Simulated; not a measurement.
Bonds to the group Y in adamantane-like cage (HSn)3(YSn)O6. Gas-phase values, no solvent. Each species was relaxed from one start; no search for lower structures was made at this level. In the def2 sets, heavy atoms carry core potentials. Strings in code marks are SMILES.

The LUMO from two functionals at the same geometries (B3LYP-D3(BJ)/def2-SVP), both: PBE-D3(BJ)/def2-SVP and B3LYP-D3(BJ)/def2-SVP. B3LYP has the VWN-RPA correlation part, as in Gaussian.

```csv
species,PBE-D3(BJ)/def2-SVP (eV),B3LYP-D3(BJ)/def2-SVP (eV)
Y = isopropyl (adamantane-like cage (HSn)3(isopropylSn)O6),-2.52,-1.94
Y = tert-butyl,-2.52,-1.94
Y = vinyl,-2.60,-2.01
Y = allyl,-2.63,-2.05
Y = phenyl (adamantane-like cage (HSn)3(phenylSn)O6),-2.57,-1.99
Y = but-3-enyl (adamantane-like cage (HSn)3(but-3-enylSn)O6),-2.58,-1.99
```

Over these rows, drawn at random from the members with no instability flagged (it was tested for open shells, ions and some series alone), PBE minus B3LYP-D3(BJ): mean -0.58 eV, from -0.59 eV to -0.58 eV.
